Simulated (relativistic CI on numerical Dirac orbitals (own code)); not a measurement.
Method of calculation: Dirac-Coulomb-Breit CI, orbitals from a KLI potential per configuration, QED by a radiative potential, unscaled Slater integrals (own radial code, finite nucleus).

Configuration list (outside the closed core [Kr] 4d10 4f14): 5s2 5p6 5d10, 5s2 5p6 5d9 5f, 5s2 5p6 5d9 6s, 5s2 5p6 5d9 5g, 5s2 5p5 5d10 5f, 5s2 5p6 5d9 6p, 5s2 5p5 5d10 5g, 5s 5p6 5d10 5f, 5s2 5p6 5d9 6d, 5s2 5p5 5d10 6s, 5s2 5p6 5d9 7s, 5s2 5p6 5d9 6f, 5s 5p6 5d10 5g, 5s2 5p5 5d10 6p, 5s2 5p6 5d9 7p, 5s2 5p6 5d9 6g, 5s2 5p6 5d9 7d, 5p6 5d10 5f2, 5p6 5d9 5f3, 5p6 5d9 5f2 6s, 5p6 5d9 5f2 5g, 5p5 5d10 5f3, 5p6 5d9 5f2 6p, 5p5 5d10 5f2 5g. Double excitations out of closed p, d and f shells are left out; levels of such configurations are missing from the list, as are those of other unlisted configurations, and high levels can miss mixing partners. These lack a partner that the ground configuration has and come out too high: 5s2 5p6 5d9 6d, 5s2 5p5 5d10 6s, 5s2 5p6 5d9 7s, 5s2 5p6 5d9 6f, 5s2 5p5 5d10 6p.

At this charge energies of transitions that change n are usually good to better than 1 %, and those within a shell (Δn = 0) to a few per cent.

Outline of the computed level scheme of Sg XXIX. Lowest level of each configuration: 5s2 5p6 5d10 1S_0 at 0.000 eV; 5s2 5p6 5d9 5f 3P°_0 at 169.187 eV; 5s2 5p6 5d9 6s 3D_3 at 186.819 eV; 5s2 5p6 5d9 6p 3P°_2 at 230.596 eV; 5s2 5p5 5d10 5f 3D_1 at 342.435 eV; 5s2 5p6 5d9 5g 3D_3 at 352.139 eV; 5s2 5p6 5d9 6d 3S_1 at 354.164 eV.

Some strong electric-dipole decays among the lowest 45 levels: 5s2 5p6 5d9 5f 1P°_1 → 5s2 5p6 5d10 1S_0 (8.4e+12 s⁻¹); 5s2 5p6 5d9 6p 3D°_1 → 5s2 5p6 5d10 1S_0 (2.5e+12 s⁻¹); 5s2 5p6 5d9 6p 1P°_1 → 5s2 5p6 5d10 1S_0 (1.7e+12 s⁻¹); 5s2 5p5 5d10 5f 3G_4 → 5s2 5p6 5d9 5f 3H°_5 (5.6e+11 s⁻¹); 5s2 5p6 5d9 6d 3G_4 → 5s2 5p6 5d9 6p 3F°_3 (5.4e+11 s⁻¹); 5s2 5p5 5d10 5f 3G_5 → 5s2 5p6 5d9 5f 3H°_6 (4.8e+11 s⁻¹); 5s2 5p6 5d9 6d 3G_4 → 5s2 5p6 5d9 5f 3H°_5 (3.4e+11 s⁻¹); 5s2 5p6 5d9 5f 3D°_1 → 5s2 5p6 5d10 1S_0 (2.9e+11 s⁻¹).

LS names give the leading component of a level, which can be under half, so a name can repeat, a term be missing and a line seem to break the LS rules.

Time and hardware: the calculation behind this took 4.8 s (wall time) on one thread of Intel Xeon 6975P-C (Granite Rapids). The host was shared with other jobs, which can slow a run.
